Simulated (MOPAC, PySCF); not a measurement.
C4H4N2, SMILES `c1cnccn1`, neutral singlet in the gas phase. 

Cartesian coordinates (Å):
SMILES: c1cnccn1
```xyz
10

C     -1.2158     0.5205    -0.0305
C     -1.0105    -0.8524    -0.0031
N      0.2061    -1.3812     0.0275
C      1.2158    -0.5205     0.0305
C      1.0104     0.8524     0.0031
N     -0.2061     1.3812    -0.0275
H     -2.2202     0.9330    -0.0553
H     -1.8506    -1.5406    -0.0061
H      2.2202    -0.9330     0.0553
H      1.8506     1.5406     0.0061
```
Charge 0, multiplicity 1.

All levels are single points at this geometry (PBE0-D3(BJ)/def2-TZVP); Pople sets use spherical d functions. Orbital energies aren't observables, and empty levels follow the basis.

PBE/6-31G* in PySCF gives HOMO (eV) = -5.45.

Problem. Estimate the HOMO (eV) from each of these levels: PBE-D3(BJ)/def2-TZVP in PySCF; PBE0-D3(BJ)/def2-TZVP in PySCF; B3LYP/3-21G in PySCF; B3LYP/6-311+G** in PySCF; B3LYP/6-31G* in PySCF; BP86/6-31G* in PySCF; HF/3-21G in PySCF; HF/6-31G* in PySCF; HF/STO-3G in PySCF; PM3 in MOPAC; PM6 in MOPAC; PM7 in MOPAC.

Solution. 
```csv
level,HOMO (eV)
PBE-D3(BJ)/def2-TZVP in PySCF,-5.77
PBE0-D3(BJ)/def2-TZVP in PySCF,-7.30
B3LYP/3-21G in PySCF,-6.47
B3LYP/6-311+G** in PySCF,-7.15
B3LYP/6-31G* in PySCF,-6.77
BP86/6-31G* in PySCF,-5.58
HF/3-21G in PySCF,-10.16
HF/6-31G* in PySCF,-9.75
HF/STO-3G in PySCF,-8.78
PM3 in MOPAC,-10.20
PM6 in MOPAC,-9.99
PM7 in MOPAC,-10.27
```
